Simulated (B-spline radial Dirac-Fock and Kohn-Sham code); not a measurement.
**Lr²⁶⁺: scattering cross sections and density moments**

System: Lr²⁶⁺, 1s2 2s2 2p6 3s2 3p6 3d10 4s2 4p6 4d10 4f14 5s2 5p6 5d9.

The run's input, task.json:

```json
{"items": [{
  "Z": 103,
  "q": 26,
  "cfg": [[1, 0, 2], [2, 0, 2], [2, 1, 6], [3, 0, 2], [3, 1, 6], [3, 2, 10], [4, 0, 2], [4, 1, 6], [4, 2, 10], [4, 3, 14], [5, 0, 2], [5, 1, 6], [5, 2, 9]],
  "A": 266,
  "rrms": 5.9465,
  "do": ["scatter"],
  "s": [0.0, 0.09, 0.1, 0.12, 0.15, 0.18, 0.21, 0.25, 0.31, 0.37, 0.44, 0.53, 0.63, 0.76, 0.91, 1.09, 1.3, 1.56, 1.87, 2.24, 2.69, 3.22, 3.86],
  "pz": [0, 0.1, 0.13, 0.18, 0.24, 0.32, 0.43, 0.57, 0.76, 1.0, 1.4, 1.8, 2.4, 3.2, 4.3, 5.7, 7.7, 10.0, 14.0, 18.0, 24.0],
  "hv_scatter": [1000, 2000, 5000, 8047.8, 10000, 30000, 100000, 1000000]
}]}
```

Launch: `python xray_run.py task.json out`

These are calculated numbers from a radial finite-basis atomic code; the model is Dirac-Fock densities.

| Item | Value |
| --- | --- |
| Sum of ⟨r⟩ | 22.09 bohr |
| Sum of ⟨r²⟩ | 10.36 bohr² |
| Sum of ⟨1/r⟩ | 951.22 per bohr |
| Langevin diamagnetic susceptibility | -8.20 × 10⁻⁶ cm³/mol |
| Lamb shielding (α²/3)Σ⟨1/r⟩ | 16880 ppm |

Coherent scattering is the Thomson cross section weighted by f₀², without anomalous dispersion; incoherent scattering is Klein-Nishina weighted by S. The Lamb formula is the non-relativistic shielding expression. Electron correlation is left out. A dash stands where the photon energy is too low for the impulse approximation behind that column.

| hν (keV) | coherent (b) | incoherent (b) | incoherent per electron (b) |
| --- | --- | --- | --- |
| 1 | 3919 | – | – |
| 2 | 3845 | – | – |
| 5 | 3400 | 2.696 | 0.0350 |
| 8.0478 | 2805 | 5.477 | 0.0711 |
| 10 | 2446 | 7.231 | 0.0939 |
| 30 | 788.9 | 19.51 | 0.253 |
| 100 | 131.2 | 28.80 | 0.374 |
| 1000 | 2.070 | 15.96 | 0.207 |

Incoherent scattering overtakes coherent scattering between 100 and 1000 keV.
